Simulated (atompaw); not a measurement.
## uranium (U): PAW (atompaw) pseudisation with PBE, scalar-relativistic reference atom.

| Quantity | Value |
| --- | --- |
| Element | U |
| Generator | atompaw 4.2.0.5 |
| Type | PAW |
| Functional | PBE |
| Relativity | scalar-relativistic |
| Frozen core | [Xe] 4f14 5d10 |
| Valence charge | 14 |
| Reference configuration | 5f3 6s2 6p6 6d1 7s1 7p1 |
| Partial waves | 6s (bound): rc 2.20 bohr; 7s (bound): rc 2.05 bohr; 6p (bound): rc 2.40 bohr; 7p (bound): rc 3.00 bohr; 6d (bound): rc 3.00 bohr; 6d channel at 0.6 Ry: rc 3.00 bohr; 5f (bound): rc 3.00 bohr; 5f channel at 0.05 Ry: rc 3.00 bohr |
| Local potential | bessel scheme, radius 2.55 bohr |
| Core correction | smooth core density matched at 1.70 bohr |
| Augmentation charge | sinc compensation charge, radius 2.45 bohr; PAW radius 3.00 bohr; waves and projectors: custom rrkj gramschmidtortho |

All-electron outer shells of the reference configuration (PBE, scalar-relativistic, ld1.x):

| shell | level (eV) | outermost node (bohr) | outermost maximum (bohr) |
| --- | --- | --- | --- |
| 5p | -208.60 | 0.41 | 0.71 |
| 5d | -100.36 | 0.43 | 0.80 |
| 6s | -49.27 | 0.78 | 1.35 |
| 6p | -24.63 | 0.89 | 1.61 |
| 7s | -5.08 | 1.75 | 3.42 |
| 5f | -4.71 | 0.44 | 1.05 |
| 6d | -3.39 | 1.07 | 2.38 |
| 7p | -1.79 | 2.20 | 4.85 |

(1) Does this generation succeed?

## Answers

(1) No. atompaw 4.2.0.5 stopped with "atompaw: The overlap operator has at least one negative eigenvalue!": the overlap operator built from these waves and projectors is not positive definite.

The atompaw run behind this lasted 9.9 s of wall time on one thread (processor not recorded).
